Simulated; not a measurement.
Results of a calculation; reference values are marked as such.
Task: Species: Am XLIX. Configuration: [Kr] 4d10 4f1. Code: a radial shooting solver on a logarithmic mesh with Libxc functionals. Model: non-relativistic Kohn-Sham, TPSS, spin-polarised, spherical densities, point nucleus; open shells are filled with parallel spins first (spin-orbit coupling, left out, can overturn this in heavy ions); meta-GGA in the generalised Kohn-Sham scheme; relativity is left out, which matters for an element this heavy. Some entries of the table are withheld. Estimate them.

orbital  occ.  eigenvalue (eV)  <r> (bohr)
1s down     1        -109662.3     0.01591
1s up       1        -109662.3     0.01591
2s up       1        -20981.46     0.06651
2s down     1        -20981.38     0.06651
2p up       3        -20386.24     0.05608
2p down     3        -20386.19     0.05608
3s up       1        -6956.091      0.1636
3s down     1        -6953.642      0.1635
3p up       3        -6671.674      0.1549
3p down     3        -6669.449      0.1549
3d up       5        -6145.910      0.1341
3d down     5        -6144.282      0.1341
4s up       1        -3149.064      0.3256
4s down     1        -3146.937      0.3257
4p up       3        -3016.235      0.3215
4p down     3        -3013.997      0.3216
4d up       5        -2776.233         (1)
4d down     5        -2773.690         (2)
4f up       1        -2471.245      0.2810
4f down     0        -2467.942      0.2812

Result: 
(1) 4d up <r> (bohr): 0.3096
(2) 4d down <r> (bohr): 0.3097

The calculation behind this took 0.16 s (wall time) on one thread (processor not recorded).
